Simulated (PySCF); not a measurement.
## ²⁹Si chemical shifts

Relativity neglected, rapidly exchanging positions averaged, gas phase, one computed conformer. NMR shieldings at PBE0/pcSseg-1/GIAO; geometry: GFN2-xTB; PySCF 2.14.0 with density-fitted response routines.

Shieldings were converted by a linear fit to measured shifts: ²⁹Si: δ = 279.94 − 0.822σ (rms 8.9 ppm, 72 shifts, 25.8 ppm with the 6 outliers that the fit left out vs TMS, solution or neat liquid). Occasional misses reach two or three times the rms, and more in compound classes unlike the fitted ones.

Give the ²⁹Si shifts of `C[Si@@H]1CC[SiH2]N1`, `[H]/N=C\[C@@H]([SiH3])C[SiH3]`, `N#C[C@@H]1OC[Si@H](N)N[SiH2]1`, `CS[Si@H](CCN)[SiH2]N`, `C=C1CC[SiH2]1`, `C#Cc1nnc(C)n1[SiH3]`, `CC#C[Si@@H](F)S[SiH2]F`, `O[Si@@]1(C(F)(F)F)C[C@H]1C(F)(F)F`, `N[SiH2][SiH2]C1CC1`.

Answers


| compound | environment | δ (ppm) |
| --- | --- | --- |
| [CH3:1][Si@@H:2]1[CH2:3][CH2:4][SiH2:5][NH:6]1 | Si2: silicon bonded to 2 C, N, H, in a 5-membered ring | -7.3 |
| [CH3:1][Si@@H:2]1[CH2:3][CH2:4][SiH2:5][NH:6]1 | Si5: silicon bonded to C, N, 2 H, in a 5-membered ring | -27.1 |
| [H]/[N:1]=[CH:2]\[C@@H:3]([SiH3:4])[CH2:5][SiH3:6] | Si4: silicon bonded to C, 3 H | -54.4 |
| [H]/[N:1]=[CH:2]\[C@@H:3]([SiH3:4])[CH2:5][SiH3:6] | Si6: silicon bonded to C, 3 H | -65.8 |
| [N:1]#[C:2][C@@H:3]1[O:4][CH2:5][Si@H:6]([NH2:7])[NH:8][SiH2:9]1 | Si9: silicon bonded to C, N, 2 H, in a 6-membered ring | -35.9 |
| [N:1]#[C:2][C@@H:3]1[O:4][CH2:5][Si@H:6]([NH2:7])[NH:8][SiH2:9]1 | Si6: silicon bonded to C, 2 N, H, in a 6-membered ring | -38.9 |
| [CH3:1][S:2][Si@H:3]([CH2:4][CH2:5][NH2:6])[SiH2:7][NH2:8] | Si3: silicon bonded to C, S, Si, H | -23.4 |
| [CH3:1][S:2][Si@H:3]([CH2:4][CH2:5][NH2:6])[SiH2:7][NH2:8] | Si7: silicon bonded to N, Si, 2 H | -52.3 |
| C=C1CC[SiH2]1 | silicon bonded to 2 C, 2 H, in a 4-membered ring | -39.4 |
| C#Cc1nnc(C)n1[SiH3] | silicon bonded to N, 3 H | -56.8 |
| [CH3:1][C:2]#[C:3][Si@@H:4]([F:5])[S:6][SiH2:7][F:8] | Si7: silicon bonded to F, S, 2 H | 1.5 |
| [CH3:1][C:2]#[C:3][Si@@H:4]([F:5])[S:6][SiH2:7][F:8] | Si4: silicon bonded to C, F, S, H | -21.9 |
| O[Si@@]1(C(F)(F)F)C[C@H]1C(F)(F)F | silicon bonded to 3 C, O, in a 3-membered ring | -63.7 |
| [NH2:1][SiH2:2][SiH2:3][CH:4]1[CH2:5][CH2:6]1 | Si2: silicon bonded to N, Si, 2 H | -54.6 |
| [NH2:1][SiH2:2][SiH2:3][CH:4]1[CH2:5][CH2:6]1 | Si3: silicon bonded to C, Si, 2 H | -61.5 |

Time and hardware: 9 timed runs behind this (PBE0/pcSseg-1 NMR shielding; inputs of 13 to 22 atoms) took 19 s to 2.1 min of wall time each (median 46 s), on one thread of various Arm Neoverse and Intel Xeon processors (where recorded). Some hosts were shared with other jobs, which can slow a run.
